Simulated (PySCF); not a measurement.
# Ionisation energy of Po⁷⁸⁺ by level of theory

Po⁷⁸⁺ [He] 2s2 2p2 (3P) → Po⁷⁹⁺ [He] 2s2 2p1 (2P), as a difference of total energies. Computed with PySCF 2.14 in an even-tempered Gaussian basis (18 s from 62 bohr⁻², ratio 2.2; 13 p from 80 bohr⁻², ratio 2.2; 5 d from 290 bohr⁻², ratio 2.4; 5 f from 440 bohr⁻², ratio 2.4; 4 g from 660 bohr⁻², ratio 2.4), with the spin-free X2C one-electron Hamiltonian (Gaussian nucleus). Correlated levels: nothing frozen; virtual orbitals above 40 to 60 times the deepest correlated orbital energy dropped. The calculations carry no spin-orbit coupling.

```
                 method  ionisation energy (eV)
                    UHF                 23117.3
                    LDA                 23107.0
                    PBE                 23114.4
                   PBE0                 23115.4
                   BLYP                 23116.8
              BHandHLYP                 23117.8
SCS-MP2 (all electrons)                 23117.3
```

Question: Estimate what MP2 (all electrons) gives.

Answer: 23117.6 eV, closest to BHandHLYP among the rows shown.

Question: Estimate what r2SCAN gives.

Answer: 23122.2 eV, closest to BHandHLYP among the rows shown.

Spin-orbit coupling is strong in these open shells (close to jj coupling). The scalar numbers leave it out and a first-order estimate fails, so it can dominate the gap to the real levels.

For this ion Breit and QED terms and the two-electron picture change, all absent here, outweigh the differences among the correlated methods.

For comparison: 24860 ± 120 eV (theoretical estimate listed by NIST; NIST Atomic Spectra Database, ionization energies).
